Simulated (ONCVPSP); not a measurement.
**Ru: ONCV pseudisation with PBE, scalar-relativistic reference atom.**

ONCVPSP 4.0.1 input, shortened (lines: element, Z, core and valence counts, functional; n l f; lmax; l rc ep ncon nbas qcut; lloc lpopt rc5 dvloc0; l nproj debl; icmod fcfact rcfact), PBE, scalar-relativistic:

```
  Ru 44.00    6    5        4      upf
    1    0    2.00
    2    0    2.00
    2    1    6.00
    3    0    2.00
    3    1    6.00
    3    2   10.00
    4    0    2.00
    4    1    6.00
    4    2    7.00
    5    0    0.50
    5    1    0.50
    2
    0    1.70    0.00    4    8    8.00
    1    1.70    0.00    4    8    9.30
    2    1.75    0.00    5    9    9.70
    4    4    1.50    2.00
    0    2    1.90
    1    2    3.90
    2    3    2.30
    3    1.75    1.10
```

All-electron outer shells of the reference configuration (PBE, scalar-relativistic, ld1.x):

```
shell  level (eV)  outermost node (bohr)  outermost maximum (bohr)
   3p     -448.05                   0.16                      0.36
   3d     -273.94                      –                      0.30
   4s      -77.22                   0.48                      0.92
   4p      -47.28                   0.49                      0.98
   4d       -6.03                   0.48                      1.21
   5s       -4.82                   1.24                      2.69
   5p       -1.36                   1.41                      3.87
```

Calculated quality:

```json
{"Cutoffs needed": "25 Ha and 31 Ha (the cutoffs (Ha) at which the residual kinetic energy of the hardest occupied pseudo-wave falls to 1 and 0.1 mHa per electron)", "Ghost test": "no bound ghost flagged; no localised positive-energy state flagged", "Configuration tests": "1 of 4 tests not solved or not reliable", "rms error of d²Exc/dni dnj": "1.93 mHa without and 0.76 mHa with the model core"}
```

Generation and tests took about 3.8 s on one core of a shared server CPU.
